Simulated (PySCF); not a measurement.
**Exact mass, isotope pattern and composition**

Species: `FC(F)OC1CC=COC=1F`.

All values are calculated from tables of isotopes.

Question: Find the molar and monoisotopic masses of C6H5F3O2.

Answer: For C6H5F3O2, with standard atomic weights, 3 × 18.998 + 6 × 12.011 + 2 × 15.999 + 5 × 1.008 = 166.098 g/mol. From the most abundant isotopes (19F, 12C, 16O, 1H), 3 × 18.998403 + 6 × 12.000000 + 2 × 15.994915 + 5 × 1.007825 = 166.0242 u.

Question: What cluster does the molecular ion M+• show when like nominal masses merge?

Answer: 
```json
{"nominal mass": "166", "m/z (centroid)": "166.0236", "relative intensity": "100.0"}
{"nominal mass": "167", "m/z (centroid)": "167.0270", "relative intensity": "6.6"}
{"nominal mass": "168", "m/z (centroid)": "168.0287", "relative intensity": "0.6"}
```

Lines under 0.1 % of the tallest are left out. One electron mass, 0.00055 u, is taken off. Abundances used (%; other tables differ somewhat): 12C 98.93, 13C 1.07; 16O 99.757, 17O 0.038, 18O 0.205; 1H 99.9885, 2H 0.0115.

Question: What resolving power m/Δm just matches the spacing of the species with one 13C and with one 17O?

Answer: They lie 0.00086 u apart at mass 167.03, so m/Δm is about 190000.

Question: What share of all molecules is the monoisotopic species?

Answer: 1^3 × 0.9893^6 × 0.99757^2 × 0.999885^5 = 93.24 %.

Question: Count the protons, neutrons and electrons of the monoisotopic species, and give its exact less its nominal mass.

Answer: 84 protons, 82 neutrons and 84 electrons; 166.0242 − 166 = +0.0242 u.

Question: Which m/z would the protonated, sodiated and deprotonated molecule have?

Answer: [M+H]+ 167.0314, [M+Na]+ 189.0134, [M−H]− 165.0169, for the monoisotopic species (arithmetic only; whether such ions form is another matter).

Question: Give the mass fraction of each element.

Answer: F 34.31 %, C 43.39 %, O 19.26 %, H 3.03 %.

Time and hardware: the PBE0-D3(BJ)/def2-SVP geometry optimisation behind this (16 atoms in its input) took 26 min (wall time) on one thread (processor not recorded).
